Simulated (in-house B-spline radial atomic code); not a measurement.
Ionising Fr with different functionals

Computed with a B-spline radial code for spherical atoms: four-component Dirac-Coulomb Hamiltonian, Fermi nucleus of rms radius 5.6951 fm, spin-restricted, spherical fractional occupations for the functionals. The ionisation energy is the difference of two self-consistent energies, [Rn] 7s1 → [Xe] 4f14 5d10 6s2 6p6, without Breit or QED terms; ε is the level of the shell that loses the electron (mean over j).

Hybrids are left out here: with spherical fractional occupations of an open shell their exact exchange keeps a self-interaction that integer-occupation calculations don't have.

```tsv
method	rung	ΔSCF (eV)	-ε(7s) (eV)
LDA VWN5	LDA	4.19	2.33
relativistic LDA	LDA	4.18	2.33
LDA PW92	LDA	4.19	2.33
LDA exchange-only	LDA	3.50	1.67
PBE	GGA	4.03	2.17
PBEsol	GGA	3.97	2.17
BLYP	GGA	4.05	2.11
RPBE	GGA	4.01	2.09
PW91	GGA	4.06	2.18
BP86	GGA	4.11	2.33
AM05	GGA	3.94	2.13
OLYP	GGA	3.91	1.88
```

Task: How do they compare with the NIST value?

Result: NIST lists 4.073 eV (measured, ground level to ground level). Errors run from -0.58 to +0.11 eV; PW91 is closest (-0.01 eV), but part of that can be cancellation, since the calculations leave out Breit-QED terms, spin polarisation.

Time and hardware: 12 timed runs behind this needed 4.3 to 4.8 s of wall time each (median 4.3 s), on one thread (processor not recorded).
